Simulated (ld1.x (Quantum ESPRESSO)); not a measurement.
Building the TM potential for Mo (PBE, scalar-relativistic).

Mo (Z = 42), norm-conserving Troullier–Martins (Kleinman–Bylander form), made with ld1.x (Quantum ESPRESSO) 7.5 (PBE, scalar-relativistic). Core [Ar] 3d10 4s2, reference 4p6 4d5 5s1 5p0. Waves: 5s (bound): rc 3.20 bohr; 4p (bound): rc 2.15 bohr; 4d (bound): rc 2.30 bohr. Local part: all-electron potential smoothed inside 2.75 bohr (lloc = -2). Core correction: Bessel-smoothed model core, default radius (core density twice the valence density).

All-electron outer shells of the reference configuration (PBE, scalar-relativistic, ld1.x):

```
shell  level (eV)  outermost node (bohr)  outermost maximum (bohr)
   3d     -220.98                      –                      0.32
   4s      -64.35                   0.51                      0.99
   4p      -38.49                   0.52                      1.08
   5s       -4.09                   1.34                      2.93
   4d       -3.75                   0.53                      1.38
   5p       -1.04                   1.54                      4.11
```

What the tests gave:

* Cutoffs needed: 35 Ry and 50 Ry (the cutoffs (Ry, on a coarse ladder) from which the occupation-weighted sum of valence levels, in a spherical-Bessel basis at the reference potential, stays within 10 and 1 mRy of its value at 400 Ry)
* Ghost test: no extra level below or beside the all-electron valence levels (s, p, d, f tested) (spherical-Bessel basis up to 400 Ry, 20 bohr box)
* Largest excitation error: -126 meV (all-electron minus pseudo) for 4p6 4d3 5s0 5p0, out of 7 test configurations

Generation and tests took about 1.6 s on one core of a shared server CPU.
